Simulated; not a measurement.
Species: Fl I. Configuration: [Rn] 5f14 6d8 7s2 7p4 (a chosen configuration; the ground configuration is not known). Calculated with a radial shooting solver on a logarithmic mesh with Libxc functionals: non-relativistic Kohn-Sham, SOGGA, spin-polarised, spherical densities, point nucleus; open shells are filled with parallel spins first (spin-orbit coupling, left out, can overturn this in heavy ions); relativity is left out, which matters for an element this heavy.

Normalised radial functions P(r) = r R(r), r in bohr:

| r | 7p up |
|---|---|
| 0.0008349 | 0.0004 |
| 0.00115 | 0.0008 |
| 0.001583 | 0.0014 |
| 0.00218 | 0.0026 |
| 0.003027 | 0.0047 |
| 0.004168 | 0.0084 |
| 0.00574 | 0.0145 |
| 0.007905 | 0.0241 |
| 0.01089 | 0.0381 |
| 0.01499 | 0.0558 |
| 0.02065 | 0.0726 |
| 0.02843 | 0.0773 |
| 0.03916 | 0.0531 |
| 0.05392 | -0.0094 |
| 0.07485 | -0.0865 |
| 0.1031 | -0.0986 |
| 0.142 | 0.0080 |
| 0.1955 | 0.1366 |
| 0.2692 | 0.0782 |
| 0.3708 | -0.1438 |
| 0.5106 | -0.1685 |
| 0.7031 | 0.1251 |
| 0.9683 | 0.3153 |
| 1.333 | 0.0704 |
| 1.836 | -0.3850 |
| 2.549 | -0.6439 |
| 3.511 | -0.5605 |
| 4.835 | -0.3057 |
| 6.658 | -0.1072 |
| 9.169 | -0.0222 |

7p up: eigenvalue -5.805 eV, 5 radial nodes at r = 0.0519, 0.140, 0.303, 0.625, 1.40 bohr, <r> = 3.19 bohr, 90 % of the charge inside 4.66 bohr.

Timing: the run behind this took 0.42 s of wall time on one thread (processor not recorded).
